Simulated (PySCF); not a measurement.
A PySCF script (with the pyscf-properties extension) for the NMR shieldings of SMILES C=CC[N](C)[Ge@@H]([CH3])[Cl], C$_{5}$H$_{12}$ClGeN, on a GFN2-xTB geometry:

```python
import basis_set_exchange as bse
import numpy as np
from pyscf import gto, dft
from pyscf.prop import nmr

atoms = """
C     1.729036   -1.795977   -0.382869
C     1.813709   -0.491228   -0.203685
C     1.187692    0.511626   -1.129314
N    -0.037287    1.092555   -0.603624
C     0.171659    1.999101    0.505736
Ge   -1.572536    0.077816   -0.669919
C    -1.904050   -1.223575    0.804735
Cl   -3.150700    1.479266   -0.632531
H     1.232431   -2.212003   -1.245915
H     2.156966   -2.502499    0.308964
H     2.314470   -0.086858    0.665833
H     0.937470    0.024656   -2.076588
H     1.892321    1.327521   -1.330412
H     0.571060    1.507536    1.400542
H     0.867547    2.787441    0.206844
H    -0.781103    2.461415    0.763356
H    -1.525969   -0.557121   -2.051773
H    -1.110511   -1.962570    0.850893
H    -1.946062   -0.695358    1.754288
H    -2.851292   -1.731064    0.652706
"""
names = dict.fromkeys(["C", "N", "Ge", "Cl", "H"], "pcSseg-1")
basis = {el: gto.basis.parse(bse.get_basis(n, elements=[el], fmt="nwchem")) for el, n in names.items()}
mol = gto.M(atom=atoms, basis=basis, charge=0, verbose=0)
mf = dft.RKS(mol, xc="PBE0")
mf.grids.level = 2
mf.grids.alignment = dft.numint.BLKSIZE   # the property module wants whole blocks of grid points
mf.conv_tol = 1e-9
mf.kernel()

calc = nmr.RKS(mf)   # GIAO
C = mf.mo_coeff
Co = C[:, mf.mo_occ > 0]
resp = mf.gen_response(singlet=True, hermi=2)
def vind(x):   # induced exchange potential for any number of trial vectors
    d = np.einsum("pi,xij,qj->xpq", C, 2 * x.reshape(-1, C.shape[1], Co.shape[1]), Co, optimize=True)
    return np.einsum("xpq,pi,qj->xij", resp(d - d.transpose(0, 2, 1)), C, Co, optimize=True).ravel()
mo1, _ = nmr.rhf.solve_mo1(calc, with_cphf=vind)
sigma = calc.kernel(mo1)
for i, s in enumerate(sigma):   # ppm
    print("%2d %-2s %9.2f" % (i, mol.atom_pure_symbol(i), np.trace(s) / 3))
```

Question: What are the results?

Answer: 
```
 0 C      63.67
 1 C      39.14
 2 C     126.12
 3 N     205.69
 4 C     150.71
 5 Ge   1262.82
 6 C     179.93
 7 Cl    966.74
 8 H      26.37
 9 H      26.34
10 H      24.76
11 H      28.15
12 H      28.22
13 H      28.91
14 H      29.30
15 H      28.51
16 H      26.11
17 H      31.19
18 H      30.92
19 H      31.14
```

These numbers come from an equivalent density-fitted implementation of the same equations, which agrees with the script to about 0.01 ppm for H and up to a few tenths of a ppm for heavy atoms, so last digits may differ.

Relativistic effects, spin–orbit coupling among them, are left out; they matter for Ge and for the light atoms bonded to it.

Size and cost of the density-fitted run: 227 basis functions, 84 s wall time on 1 thread of an Intel Xeon, shared host; peak memory 1.1 GiB.
